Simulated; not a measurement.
C2H10BNSi can be A, `BN([SiH3])CC`, or B, `BCN[SiH2]C`.

Calculated with an electronic-structure code (gas phase, PBE0-D4/def2-TZVP geometries, no zero-point term in ΔE). CBS: MP2 limit from def2 TZ/QZ plus the TZ coupled-cluster correction, frozen cores. DFT in def2-TZVPP. B3LYP here is the variant with VWN-RPA as its local correlation; programs differ in this. Each species was taken in one conformer, which may not be the lowest.

Which isomer does CCSD(T)/CBS put lower? Give the gap. (An estimate is asked.)

The calculation gave: A, by 25.9 kcal/mol.

Give E(B) − E(A) in kcal/mol with B3LYP-D4, B3LYP, r2SCAN-D4, ωB97M-V, PBE-D4, MP2/def2-TZVPP, B2PLYP. (Estimate.)

Computed: B3LYP-D4 25.4, B3LYP 24.3, r2SCAN-D4 24.2, ωB97M-V 24.6, PBE-D4 24.6, MP2/def2-TZVPP 27.2, B2PLYP 25.6. None reverses the order clearly.

Largest T1 diagnostic: 0.012.

In def2-TZVPP, CCSD(T) changes the Hartree–Fock value by +2.8 kcal/mol (the triples alone add +0.8 kcal/mol) and MP2 changes it by +3.0 kcal/mol. The D4 term adds +1.2 kcal/mol with B3LYP and +0.6 kcal/mol with PBE0; it sums over pairs of atoms, weighted by their polarisabilities, and B3LYP, whose exchange is more repulsive, gets the larger term.

Wall-clock times of runs on species here (15 atoms): PBE-D4/def2-TZVPP single point (2 runs), 3.8 to 6 s each; CCSD(T)/def2-TZVPP single point (2 runs), 18 to 24 min each. They ran on 4 threads of Arm Neoverse N1 or Arm Neoverse V1. The hosts were shared, so the times are rough. The program was a development build.
